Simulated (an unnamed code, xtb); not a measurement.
## Isomers of C5H6N4 in order of energy

13 gas-phase structures of C5H6N4, from a drawn sample of its isomers (lower ones may exist). Each was relaxed with GFN2-xTB; where two conformers were screened, the lower at r2SCAN-D4/def2-SVP is listed:

A. `N#Cc1n[nH]cc1CN`, a singlet
B. `C/N=C\c1ncncn1`, a singlet
C. `[H]/N=C\c1cnnc(C)n1`, a singlet
D. `Cc1c(C#N)nnn1C`, a singlet
E. `Cc1nn(C)nc1C#N`, a singlet
F. `N#CCCc1nc[nH]n1`, a singlet
G. `CCn1ncc(C#N)n1`, a singlet
H. `Cc1nnc(C#N)n1C`, a singlet
I. `C[C@H](C#N)c1ncn[nH]1`, a singlet
J. `C/N=C/c1cnncn1`, a singlet
K. `CCc1nc(C#N)n[nH]1`, a singlet
L. `C/N=C/c1ncncn1`, a singlet
M. `[H]/N=C\c1ncc(N)cn1`, a singlet

Q: Make a reasoned guess at their ranking by r2SCAN-D4/def2-SVP single-point energy.

A: Calculated order at r2SCAN-D4/def2-SVP: M (0.0), F (5.5), K (6.1), I (7.9), L (12.6), H (14.6), B (15.5), E (16.3), A (16.8), G (20.2), D (21.6), C (29.4), J (36.8) kcal/mol. Less than 1 kcal/mol parts F and K; H and B; B and E; E and A, so the order within those pairs means little. CCSD(T)/def2-SVP + ΔMP2/def2-TZVPP after further relaxation puts F lowest instead.

Energies above the lowest of each column, in kcal/mol; the last columns are at PBE-D3(BJ)/def2-SVP geometries and were run for some of them only (a dash: not run or not comparable):

```json
{"structure": "M", "GFN2-xTB": "3.5", "HF/STO-3G": "33.7", "r2SCAN-D4/def2-SVP": "0.0", "PBE-D3(BJ)/def2-SVP": "0.0", "CCSD(T)/def2-SVP + ΔMP2/def2-TZVPP": "3.4"}
{"structure": "F", "GFN2-xTB": "2.2", "HF/STO-3G": "4.2", "r2SCAN-D4/def2-SVP": "5.5", "PBE-D3(BJ)/def2-SVP": "5.7", "CCSD(T)/def2-SVP + ΔMP2/def2-TZVPP": "0.0"}
{"structure": "K", "GFN2-xTB": "2.7", "HF/STO-3G": "0.0", "r2SCAN-D4/def2-SVP": "6.1", "PBE-D3(BJ)/def2-SVP": "5.4", "CCSD(T)/def2-SVP + ΔMP2/def2-TZVPP": "2.4"}
{"structure": "I", "GFN2-xTB": "2.9", "HF/STO-3G": "5.9", "r2SCAN-D4/def2-SVP": "7.9", "PBE-D3(BJ)/def2-SVP": "7.4", "CCSD(T)/def2-SVP + ΔMP2/def2-TZVPP": "1.3"}
{"structure": "L", "GFN2-xTB": "1.0", "HF/STO-3G": "29.5", "r2SCAN-D4/def2-SVP": "12.6", "PBE-D3(BJ)/def2-SVP": "13.0", "CCSD(T)/def2-SVP + ΔMP2/def2-TZVPP": "–"}
{"structure": "H", "GFN2-xTB": "0.0", "HF/STO-3G": "4.5", "r2SCAN-D4/def2-SVP": "14.6", "PBE-D3(BJ)/def2-SVP": "13.8", "CCSD(T)/def2-SVP + ΔMP2/def2-TZVPP": "–"}
{"structure": "B", "GFN2-xTB": "1.1", "HF/STO-3G": "31.2", "r2SCAN-D4/def2-SVP": "15.5", "PBE-D3(BJ)/def2-SVP": "–", "CCSD(T)/def2-SVP + ΔMP2/def2-TZVPP": "–"}
{"structure": "E", "GFN2-xTB": "6.9", "HF/STO-3G": "9.0", "r2SCAN-D4/def2-SVP": "16.3", "PBE-D3(BJ)/def2-SVP": "–", "CCSD(T)/def2-SVP + ΔMP2/def2-TZVPP": "–"}
{"structure": "A", "GFN2-xTB": "20.3", "HF/STO-3G": "23.0", "r2SCAN-D4/def2-SVP": "16.8", "PBE-D3(BJ)/def2-SVP": "–", "CCSD(T)/def2-SVP + ΔMP2/def2-TZVPP": "–"}
{"structure": "G", "GFN2-xTB": "10.5", "HF/STO-3G": "12.0", "r2SCAN-D4/def2-SVP": "20.2", "PBE-D3(BJ)/def2-SVP": "–", "CCSD(T)/def2-SVP + ΔMP2/def2-TZVPP": "–"}
{"structure": "D", "GFN2-xTB": "10.6", "HF/STO-3G": "9.3", "r2SCAN-D4/def2-SVP": "21.6", "PBE-D3(BJ)/def2-SVP": "–", "CCSD(T)/def2-SVP + ΔMP2/def2-TZVPP": "–"}
{"structure": "C", "GFN2-xTB": "22.9", "HF/STO-3G": "42.1", "r2SCAN-D4/def2-SVP": "29.4", "PBE-D3(BJ)/def2-SVP": "–", "CCSD(T)/def2-SVP + ΔMP2/def2-TZVPP": "–"}
{"structure": "J", "GFN2-xTB": "22.6", "HF/STO-3G": "46.6", "r2SCAN-D4/def2-SVP": "36.8", "PBE-D3(BJ)/def2-SVP": "–", "CCSD(T)/def2-SVP + ΔMP2/def2-TZVPP": "–"}
```

CCSD(T)/def2-SVP + ΔMP2/def2-TZVPP puts F lowest of those it was run on; GFN2-xTB picks H, HF/STO-3G picks K, r2SCAN-D4/def2-SVP picks M, PBE-D3(BJ)/def2-SVP picks M. CCSD(T)/def2-SVP + ΔMP2/def2-TZVPP orders those it was run on as F (0.0), I (1.3), K (2.4), M (3.4) kcal/mol. Flexible structures stand in one conformer each, not always the lowest. Frequencies (GFN2-xTB) were run for F, I, K, M alone. The ΔMP2 step shifts differences by up to 3.5 kcal/mol, which makes them less sure. ΔMP2 is the change of the MP2 energy from the smaller to the larger basis.

Over these structures GFN2-xTB departs from r2SCAN-D4/def2-SVP by 5.1 kcal/mol on average once a common shift is removed. The r2SCAN-D4/def2-SVP energy: about 2.1 s on a shared host (unnamed code, xtb 6.7.1).

Hardware for the timed runs behind this: 4 threads of Arm Neoverse V2. The machines were shared, and the unnamed code was a development build.
